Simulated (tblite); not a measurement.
Compound: C2H9NOSi2.
Bonds: C1–O2, O2–C3, C3–Si4, Si4–N5, N5–Si6, C1–Si6. Hydrogens: H7, H8 on C1; H9, H10 on C3; H11, H12 on Si4; H13 on N5; H14, H15 on Si6.

Computed with GFN2-xTB (tblite), gas phase: L-BFGS steps from a force-field or distance-geometry start until the largest atomic force falls under 0.01 eV/Å.

At the end of the run (lengths in Å): N5–Si6 1.734, Si4–N5 1.734, N5–H13 1.007, C1–Si6 1.909, C3–Si4 1.909, C1–O2 1.418, C1–H8 1.092, Si4–N5–Si6 125.6°, C3–Si4–N5 104.3°, C1–O2–C3 113.7°, O2–C1–Si6 113.1°, Si6–C1–O2–C3 73°, C1–O2–C3–Si4 -74°, O2–C3–Si4–N5 43°, H13–N5–Si6–C1 -173°, H13–N5–Si4–C3 173°.

Task: These geometries were met on the way; a selection of coordinates is given. Order them by energy above the end point, lowest first.
A. N5–Si6 1.727, Si4–N5 1.733, N5–H13 1.012, C1–Si6 1.913, C3–Si4 1.909, C1–O2 1.410, C1–H8 1.087, Si4–N5–Si6 119.5°, C3–Si4–N5 103.3°, C1–O2–C3 114.0°, O2–C1–Si6 114.3°, Si6–C1–O2–C3 52°, C1–O2–C3–Si4 -83°, O2–C3–Si4–N5 41°, H13–N5–Si6–C1 144°, H13–N5–Si4–C3 -168°
B. N5–Si6 1.732, Si4–N5 1.733, N5–H13 1.022, C1–Si6 1.921, C3–Si4 1.906, C1–O2 1.420, C1–H8 1.100, Si4–N5–Si6 116.4°, C3–Si4–N5 104.6°, C1–O2–C3 115.2°, O2–C1–Si6 113.7°, Si6–C1–O2–C3 46°, C1–O2–C3–Si4 -81°, O2–C3–Si4–N5 41°, H13–N5–Si6–C1 120°, H13–N5–Si4–C3 -148°
C. N5–Si6 1.738, Si4–N5 1.737, N5–H13 1.011, C1–Si6 1.912, C3–Si4 1.915, C1–O2 1.425, C1–H8 1.101, Si4–N5–Si6 112.4°, C3–Si4–N5 101.1°, C1–O2–C3 115.3°, O2–C1–Si6 112.6°, Si6–C1–O2–C3 32°, C1–O2–C3–Si4 -78°, O2–C3–Si4–N5 41°, H13–N5–Si6–C1 61°, H13–N5–Si4–C3 -97°
D. N5–Si6 1.736, Si4–N5 1.740, N5–H13 1.006, C1–Si6 1.917, C3–Si4 1.907, C1–O2 1.414, C1–H8 1.093, Si4–N5–Si6 114.3°, C3–Si4–N5 104.9°, C1–O2–C3 116.9°, O2–C1–Si6 113.2°, Si6–C1–O2–C3 40°, C1–O2–C3–Si4 -81°, O2–C3–Si4–N5 42°, H13–N5–Si6–C1 86°, H13–N5–Si4–C3 -119°
E. N5–Si6 1.800, Si4–N5 1.794, N5–H13 1.054, C1–Si6 1.870, C3–Si4 1.873, C1–O2 1.385, C1–H8 1.121, Si4–N5–Si6 104.8°, C3–Si4–N5 105.6°, C1–O2–C3 113.4°, O2–C1–Si6 113.2°, Si6–C1–O2–C3 36°, C1–O2–C3–Si4 -82°, O2–C3–Si4–N5 44°, H13–N5–Si6–C1 48°, H13–N5–Si4–C3 -87°

Result: A (0.098 eV), B (0.170 eV), D (0.304 eV), C (0.488 eV), E (0.830 eV).

```json
{"step": "29", "E above end (eV)": "0.098", "rms distance from the end, all atoms (Å)": "0.618", "largest force (eV/Å)": "0.325", "rms shift of all bonds from the end (Å)": "0.006"}
{"step": "24", "E above end (eV)": "0.170", "rms distance from the end, all atoms (Å)": "0.728", "largest force (eV/Å)": "0.756", "rms shift of all bonds from the end (Å)": "0.008"}
{"step": "16", "E above end (eV)": "0.304", "rms distance from the end, all atoms (Å)": "0.882", "largest force (eV/Å)": "0.360", "rms shift of all bonds from the end (Å)": "0.007"}
{"step": "5", "E above end (eV)": "0.488", "rms distance from the end, all atoms (Å)": "1.000", "largest force (eV/Å)": "0.446", "rms shift of all bonds from the end (Å)": "0.009"}
{"step": "0", "E above end (eV)": "0.830", "rms distance from the end, all atoms (Å)": "1.023", "largest force (eV/Å)": "1.804", "rms shift of all bonds from the end (Å)": "0.033"}
```

Rows stand in the order of the answer.

Timing: the GFN2-xTB geometry optimisation behind this (15 atoms in its input) needed 1.2 s of wall time on one thread of Arm Neoverse N1, with a peak memory of 0.18 GiB. The host was shared with other jobs.
